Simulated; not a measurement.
Q: All-electron atom: Cn I in [Hg] 5f14 6p5 6d10 7s2 7d1 (a chosen configuration; the ground configuration is not known). Method: Dirac Kohn-Sham, RPBE, spin-unpolarised, spherical densities, point nucleus; open shells are shared between the two j in proportion to 2j + 1; computed with a radial shooting solver on a logarithmic mesh with Libxc functionals. Some entries of the table are withheld. Estimate them.

orbital,occ.,eigenvalue (eV),<r> (bohr),<1/r> (bohr^-1)
1s1/2,2,-192981.6,0.009717,192.6
2s1/2,2,-39226.88,0.03995,51.47
2p1/2,2,-37970.18,0.03114,(1)
2p3/2,4,-27062.33,0.04462,(2)
3s1/2,2,-10499.56,0.1062,17.86
3p1/2,2,-9948.218,0.09848,17.64
3p3/2,4,-7309.837,0.1225,11.71
3d3/2,4,-6546.077,0.1044,11.61
3d5/2,6,-6098.750,0.1109,10.75
4s1/2,2,-2999.146,0.2281,7.542
4p1/2,2,(3),0.2243,7.385
4p3/2,4,(4),0.2682,5.375
4d3/2,4,-1619.130,0.2595,(5)
4d5/2,6,-1498.776,0.2711,(6)
4f5/2,6,-1011.717,0.2504,4.685
4f7/2,8,-976.3395,0.2558,4.571
5s1/2,2,-781.0666,0.4519,3.463
5p1/2,2,-668.6179,0.4606,3.332
5p3/2,4,-454.1359,0.5467,2.556
5d3/2,4,-298.7985,0.5783,2.353
5d5/2,6,-268.6657,0.6038,2.226
6s1/2,2,-146.5050,0.9233,1.535
6p1/2,1.66667,-106.6203,0.9886,1.413
5f5/2,6,-85.7632,(7),1.854
5f7/2,8,-79.4268,(8),1.806
6p3/2,3.33333,-61.7718,1.221,1.078
6d3/2,4,(9),1.588,0.8178
7s1/2,2,-15.8244,2.283,0.5664
6d5/2,6,(10),1.708,0.7566
7d3/2,0.4,-0.7459,9.911,0.1200
7d5/2,0.6,-0.7192,10.19,0.1161

A: 
(1) 2p1/2 <1/r> (bohr^-1): 51.00
(2) 2p3/2 <1/r> (bohr^-1): 28.75
(3) 4p1/2 eigenvalue (eV): -2741.427
(4) 4p3/2 eigenvalue (eV): -1990.273
(5) 4d3/2 <1/r> (bohr^-1): 5.207
(6) 4d5/2 <1/r> (bohr^-1): 4.899
(7) 5f5/2 <r> (bohr): 0.7013
(8) 5f7/2 <r> (bohr): 0.7179
(9) 6d3/2 eigenvalue (eV): -18.3373
(10) 6d5/2 eigenvalue (eV): -14.8013

Time and hardware: the calculation behind this took 0.23 s on one thread (processor not recorded).
